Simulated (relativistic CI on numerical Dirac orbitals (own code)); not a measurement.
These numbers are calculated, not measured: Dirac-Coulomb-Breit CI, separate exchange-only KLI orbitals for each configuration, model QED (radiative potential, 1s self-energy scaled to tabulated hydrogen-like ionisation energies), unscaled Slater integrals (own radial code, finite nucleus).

CI space (outside the closed core [Ne]): 3s²3p⁶3d¹⁰, 3s²3p⁶3d⁹4s, 3s²3p⁶3d⁹4p, 3s²3p⁶3d⁹4d, 3s²3p⁵3d¹⁰4s, 3s²3p⁶3d⁹4f, 3s²3p⁶3d⁸4s², 3s²3p⁵3d¹⁰4p, 3s²3p⁶3d⁸4s4p, 3s²3p⁶3d⁸4s4d, 3s²3p⁶3d⁹5s, 3s²3p⁵3d¹⁰4d, 3s²3p⁶3d⁸4p², 3s²3p⁵3d⁹4s², 3s²3p⁵3d¹⁰4f, 3s²3p⁶3d⁹5p, 3s²3p⁶3d⁸4p4d, 3s3p⁶3d¹⁰4s, 3s²3p⁶3d⁹5d, 3s²3p⁵3d⁹4s4p, 3s²3p⁶3d⁹5f, 3s²3p⁶3d⁹5g, 3s²3p⁶3d⁸4d², 3s²3p⁵3d⁹4s4d, 3s²3p⁵3d⁹4p², 3s3p⁶3d¹⁰4p, 3s²3p⁴3d¹⁰4s², 3s²3p⁶3d⁹6s, 3s3p⁶3d⁹4s², 3s²3p⁵3d¹⁰5s, 3s²3p⁶3d⁹6p, 3s²3p⁵3d⁹4p4d, 3s²3p⁶3d⁹6d, 3s²3p⁴3d¹⁰4s4p, 3s3p⁶3d¹⁰4d, 3s²3p⁵3d¹⁰5p. Levels of other configurations are missing.

At this charge energies of transitions that change n are usually good to better than 1 %, and those within a shell (Δn = 0) to a few per cent.

Outline of the computed level scheme of Mt LXXXII. Lowest level of each configuration: 3s²3p⁶3d¹⁰ ¹S0 at 0.00 eV; 3s²3p⁶3d⁹4s ³D3 at 3776.99 eV; 3s²3p⁶3d⁹4p ³P°2 at 3973.50 eV; 3s²3p⁵3d¹⁰4s ³P°2 at 4861.43 eV; 3s²3p⁵3d¹⁰4p ³P1 at 5034.31 eV; 3s²3p⁶3d⁹4d ³G4 at 5086.35 eV; 3s²3p⁶3d⁹4f ³P°0 at 5499.00 eV.

Some strong electric-dipole decays among the lowest 45 levels: 3s²3p⁶3d⁹4p ¹P°1 → 3s²3p⁶3d¹⁰ ¹S0 (1.9e+14 s⁻¹); 3s²3p⁵3d¹⁰4s ¹P°1 → 3s²3p⁶3d¹⁰ ¹S0 (8.4e+13 s⁻¹); 3s²3p⁶3d⁹4p ³D°1 → 3s²3p⁶3d¹⁰ ¹S0 (7.3e+13 s⁻¹); 3s²3p⁶3d⁹4d ³P1 → 3s²3p⁶3d⁹4p ³P°2 (3.3e+13 s⁻¹); 3s²3p⁶3d⁹4d ³G3 → 3s²3p⁶3d⁹4p ³F°2 (2.2e+13 s⁻¹); 3s²3p⁶3d⁹4d ³G4 → 3s²3p⁶3d⁹4p ³F°3 (2.2e+13 s⁻¹); 3s²3p⁵3d¹⁰4s ¹P°1 → 3s²3p⁶3d⁹4s ¹D2 (2.2e+13 s⁻¹); 3s²3p⁶3d⁹4p ³F°3 → 3s²3p⁶3d⁹4s ³D2 (1.9e+13 s⁻¹).

LS names give the leading component of a level, which can be under half, so a name can repeat, a term be missing and a line seem to break the LS rules.

Time and hardware: the run behind this took 4.3 s (wall time) on one thread (processor not recorded).
